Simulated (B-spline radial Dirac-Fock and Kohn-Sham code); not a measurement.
# Md: input and output of one calculation

ΔSCF core binding energies without Breit or QED terms, calculated with a radial atomic solver. Keys: rel is the Hamiltonian (dirac, or spin-free x2c and nr, where L3 and M5 stand for the whole 2p and 3d shells), method is hf or an exchange,correlation pair (spin-unpolarised, also for the hole states), nuc the nuclear model, radius_factor scales its radius, rmax is the box in bohr, h the logarithmic mesh step, order the B-spline order, points the quadrature points per cell, c_factor scales the speed of light, and damp, ndamp, maxit and tol steer the iteration. The run stops when the commutator error falls below 10·tol·max(1, Z/10), or the numerical noise floor, and the energy has settled to about 1e-8 Ha; the virial ratio is −V/T.

Input (task.json):

```json
{"items": [{"Z": 101, "q": 0, "cfg": [[1, 0, 2], [2, 0, 2], [2, 1, 6], [3, 0, 2], [3, 1, 6], [3, 2, 10], [4, 0, 2], [4, 1, 6], [4, 2, 10], [4, 3, 14], [5, 0, 2], [5, 1, 6], [5, 2, 10], [5, 3, 13], [6, 0, 2], [6, 1, 6], [7, 0, 2]], "A": 258, "rrms": 5.8921, "do": "settings", "holes": ["K", "L3", "M5"],
  "settings": [{"rel": "dirac", "method": "hf", "nuc": "fermi", "radius_factor": 1.0, "rmax": 45.0, "h": 0.3, "order": 5, "points": 10, "c_factor": 1.0, "maxit": 60, "damp": 0.5, "ndamp": 3, "tol": 1e-08}]}]}
```

Command: `python xray2_run.py task.json out`

Ground-state iterations:

```
iter   energy (Ha)        error
   1   -35789.11843987  5.40e+00
   2   -35765.48386968  6.38e-01
   3   -35787.94205893  4.80e-01
   4   -35792.71218655  8.76e-02
   5   -35792.89656812  3.89e-02
   6   -35792.91651253  1.59e-02
   7   -35792.92136271  3.68e-03
   8   -35792.92212375  1.89e-03
   9   -35792.92222697  2.24e-04
  10   -35792.92223134  3.44e-05
  11   -35792.92223144  7.92e-06
  12   -35792.92223145  9.06e-07
```

The ground state converged in 12 iterations, with total energy -35792.92223 Ha, virial ratio 1.77201 and highest orbital energy -5.62 eV. ΔSCF binding energies: K (1s) 146553.6 eV, L3 (2p3/2) 21439.4 eV, M5 (3d5/2) 4631.1 eV.
